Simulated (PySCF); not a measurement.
**19F chemical shifts**

Computed data (PySCF): PBE0/pcSseg-1 with gauge-including orbitals, GFN2-xTB structure. Averaged over atoms made equivalent by symmetry, fast rotation or ring inversion, one conformer, non-relativistic, in vacuum.

Shieldings were converted by a linear fit to measured shifts: 19F (scatter 6.0 ppm rms, 7.0 ppm with the 5 outliers that the fit left out vs CFCl3, solution or neat liquid, with a term for F on sp3 carbon). Occasional misses reach two or three times the rms, and more in compound classes unlike the fitted ones.

Task: Give the 19F shifts of `C#C[C@@H]1COC[C@@H](F)[SiH2]1`, `COc1nnc(C(F)(F)F)o1`, `C[SiH2]/C=C(/[SiH3])C(F)(F)F`.

Result: 
```csv
compound,environment,δ (ppm)
C#C[C@@H]1COC[C@@H](F)[SiH2]1,fluorine on an sp3 carbon,-212.5
COc1nnc(C(F)(F)F)o1,fluorine of a CF3 group (×3),-65.7
C[SiH2]/C=C(/[SiH3])C(F)(F)F,fluorine of a CF3 group (×3),-56.1
```

Task: Order these by 19F shift, lowest first.
A. N#CC1(F)CC1
B. FC(F)(F)C1C[SiH2][SiH2]C1
C. C#C[C@@H]1COC[C@@H](F)[SiH2]1
D. C[SiH2]/C=C(/[SiH3])C(F)(F)F
E. C/C(C#N)=C/F

Result: C (-212.5 ppm, fluorine on an sp3 carbon), A (-195.7 ppm, fluorine on an sp3 carbon), E (-95.4 ppm, vinylic fluorine), B (-72.9 ppm, fluorine of a CF3 group), D (-56.3 ppm, fluorine of a CF3 group).

Run times: 8 timed runs behind this (PBE0/pcSseg-1 NMR shielding; inputs of 10 to 18 atoms) needed 23 s to 2.5 min of wall time each (median 67 s), on one thread of Arm Neoverse V1 or Intel Xeon at 2.5 GHz (where recorded). Some hosts were shared with other jobs, which can slow a run.
